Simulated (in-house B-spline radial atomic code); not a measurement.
Configurations of Cf6+, with energies counted from [Rn] (5f5/2)6. Computed with a radial B-spline atomic code at the basis-set limit: Dirac-Hartree-Fock, average of each configuration as written, Fermi nucleus of rms radius 5.84348 fm. Energies include first-order Breit, QED and recoil terms.

Occupations are held fixed; configurations that lie above the ionisation limit could autoionise.

```json
{"configuration": "[Rn] (5f5/2)4 (5f7/2)2", "E - E(ref) (eV)": "7.0501", "highest orbital": "5f7/2", "its <r> (bohr)": "1.019"}
{"configuration": "[Rn] (5f5/2)5 7s1", "E - E(ref) (eV)": "33.964", "highest orbital": "7s1/2", "its <r> (bohr)": "2.494"}
{"configuration": "[Xe] 4f14 5d10 (5f5/2)5 (5f7/2)1 (5g9/2)1 6s2 (6p1/2)2 (6p3/2)3", "E - E(ref) (eV)": "74.022", "highest orbital": "5g9/2", "its <r> (bohr)": "3.681"}
{"configuration": "[Rn] (5f5/2)3 (5f7/2)2 (10g9/2)1", "E - E(ref) (eV)": "93.001", "highest orbital": "10g9/2", "its <r> (bohr)": "19.03"}
{"configuration": "[Xe] 4f14 (5d3/2)4 (5d5/2)5 (5f5/2)3 (5f7/2)3 6s2 6p6 (8g9/2)1", "E - E(ref) (eV)": "219.57", "highest orbital": "8g9/2", "its <r> (bohr)": "11.49"}
{"configuration": "[Xe] 4f14 (5d3/2)3 (5d5/2)6 (5f7/2)6 6s2 6p6 (9p1/2)1", "E - E(ref) (eV)": "222.62", "highest orbital": "9p1/2", "its <r> (bohr)": "6.808"}
{"configuration": "[Xe] 4f14 (5d3/2)3 (5d5/2)6 (5f5/2)5 (5f7/2)1 6s2 6p6 (9d5/2)1", "E - E(ref) (eV)": "225.2", "highest orbital": "9d5/2", "its <r> (bohr)": "8.354"}
```

(1) Order these further configurations by energy, lowest first.
A. [Xe] 4f14 5d10 (5f5/2)6 6s2 (6p1/2)2 (6p3/2)3 8s1
B. [Rn] (5f5/2)1 (5f7/2)5
C. [Xe] 4f14 5d10 (5f5/2)6 6s2 (6p1/2)2 (6p3/2)3 (9g7/2)1
D. [Rn] (5f5/2)2 (5f7/2)4
E. [Xe] (4f5/2)5 (4f7/2)8 5d10 (5f7/2)6 6s2 6p6 (7g9/2)1

(2) How far above the reference does [Xe] 4f14 (5d3/2)4 (5d5/2)5 (5f5/2)5 (5f7/2)1 6s2 6p6 (10g7/2)1 lie?

(3) How far above the reference does [Xe] 4f14 5d10 (5f5/2)5 (5f7/2)1 6s2 (6p1/2)1 (6p3/2)4 (10p3/2)1 lie?

Results:

(1) D (11.339 eV), B (12.445 eV), A (63.042 eV), C (88.671 eV), E (634.88 eV).

(2) 215.31 eV; its least bound orbital is 10g7/2 with <r> = 18.84 bohr.

(3) 105.94 eV; its least bound orbital is 10p3/2 with <r> = 9.948 bohr.

Run times: 15 timed runs behind this took 1.3 to 1.9 s of wall time each (median 1.6 s), on one thread (processor not recorded).
